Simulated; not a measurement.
Results of a calculation; reference values are marked as such.
Cf4+, configuration [Rn] 5f7 7p1 (not the ground configuration). Level of theory: Dirac Kohn-Sham, PBE, spin-unpolarised, spherical densities, finite nucleus; open shells are shared between the two j in proportion to 2j + 1; Fermi nuclear charge, rms radius 5.84 fm (estimated from 0.836 A^(1/3) + 0.57 fm) (a radial shooting solver on a logarithmic mesh with Libxc functionals).

X-ray form factor f0, the Fourier transform of the density (f0(0) = 94):

sin(theta)/lambda (1/angstrom),f0 (electrons)
0.05,93.027
0.1,90.404
0.15,86.746
0.2,82.573
0.25,78.202
0.3,73.846
0.4,65.796
0.5,59.074
0.6,53.563
0.8,44.936
1,38.380
1.25,32.076
1.5,27.060
2,19.684

Run time: the calculation behind this took 0.28 s on one thread (processor not recorded).
